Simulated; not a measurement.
The numbers below are computed, except where a source is named.
Coulomb parameter of the 3d shell of the manganese ion Mn2+ in the model configuration [Ar] 3d4 4s1, as a second difference U = [E(n + 0.25) + E(n - 0.25) - 2 E(n)] / (0.25)^2 with all orbitals relaxed. "Bare": the charge of the atom changes with n. "Screened": the 4s shell takes up the change at fixed total charge, which measures U(3d,3d) + U(4s,4s) - 2 U(3d,4s). Code: a radial shooting solver on a logarithmic mesh with Libxc functionals. Model: scalar-relativistic Kohn-Sham, r2SCAN, spin-unpolarised, spherical densities, finite nucleus; meta-GGA in the generalised Kohn-Sham scheme; Fermi nuclear charge, rms radius 3.7057 fm. Estimate both.

Answer. U(bare) = 16.798 eV, U(screened by 4s) = 3.596 eV, against the Slater integral F0(3d,3d) = 23.523 eV with frozen orbitals.

Run times: 5 timed runs behind this took 0.08 to 0.09 s of wall time each (median 0.08 s), on one thread (processor not recorded).
